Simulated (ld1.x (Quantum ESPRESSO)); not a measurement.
**bismuth: PAW pseudisation with PBE, scalar-relativistic reference atom.**

Input for ld1.x (Quantum ESPRESSO) 7.5:

```
&input
   title='Bi', zed=83., rel=1, dft='PBE', iswitch=3,
   config='[Xe] 4f14 5d10 6s2 6p3',
   nld=2, rlderiv=2.90, eminld=-3.0, emaxld=5.0, deld=0.02
 /
 &inputp
   pseudotype=3, lpaw=.true., tm=.true., lloc=-2, rcloc=1.40,
   nlcc=.true., rcore=1.10,
   which_augfun='PSQ', rmatch_augfun_nc=.true.,
   file_pseudopw='Bi.UPF', file_wfcaegen='ae.wfc', file_wfcncgen='nc.wfc', file_beta='beta', file_chi='chi', file_wfcusgen='us.wfc'
 /
4
6S  1  0   2.00   0.00  1.15  1.50  0.0
6S  1  0   0.00   0.90  1.15  1.50  0.0
6P  2  1   3.00   0.00  2.10  2.65  0.0
6P  2  1   0.00   1.15  2.10  2.65  0.0
 &test
   configts(1)='6s2 6p3'
 /
```

Command:

```bash
ld1.x < Bi.in > Bi.out
```

Resulting log (shortened: banner, matrices, multipoles, cross overlaps and the repeated all-electron block are left out):

```
[... start of the log left out ...]
     s(5D/5D) =  1.000000  <r> =   1.2346  <r2> =    1.7660  r(max) =   1.0316
     s(6S/6S) =  1.000000  <r> =   2.1725  <r2> =    5.3476  r(max) =   1.8798
     s(6P/6P) =  1.000000  <r> =   3.0603  <r2> =   10.8777  r(max) =   2.4441

     ------------------------ End of All-electron run ------------------------

     --------------------- Generating PAW atomic setup --------------------

      Generating local potential from pseudized AE potential:
      Matching radius rcloc =   1.4000
      Enforcing V''(0)=0 (lloc=-2)

      Local pseudo, rcloc= 1.393 Estimated cut-off energy=    16.57 Ry

      Computing core charge for nlcc:

       r > 1.11 : true rho core
       r < 1.11 : rho core = a sin(br)/r    a=  25.90  b=   2.21

      Integrated core pseudo-charge :  21.07
      Wfc-us  6S rcutus= 1.501  Estimated cut-off energy=    52.18 Ry
      Wfc-us  6S rcutus= 1.501  Estimated cut-off energy=    19.05 Ry
      Wfc-us  6P rcutus= 2.668  Estimated cut-off energy=    10.69 Ry
      Wfc-us  6P rcutus= 2.668  Estimated cut-off energy=    14.87 Ry

     Required augmentation: PSQ   radius:    2.650000

     Q pseudized with Bessel functions
     Expected ecutrho=     223.6523 due to l1=  0   l2=  1

 %%%%%%%%%%%%%%%%%%%%%%%%%%%%%%%%%%%%%%%%%%%%%%%%%%%%%%%%%%%%%%%%%%%%%%%%%%%%%%
     Error in routine new_paw_hamiltonian (1):
     negative rho
 %%%%%%%%%%%%%%%%%%%%%%%%%%%%%%%%%%%%%%%%%%%%%%%%%%%%%%%%%%%%%%%%%%%%%%%%%%%%%%

     stopping ...
```

The run stopped because the spherical valence density built from the smooth waves and the augmentation charge turned negative at some radius.

The run took about 0.78 s on one core of a shared server CPU.
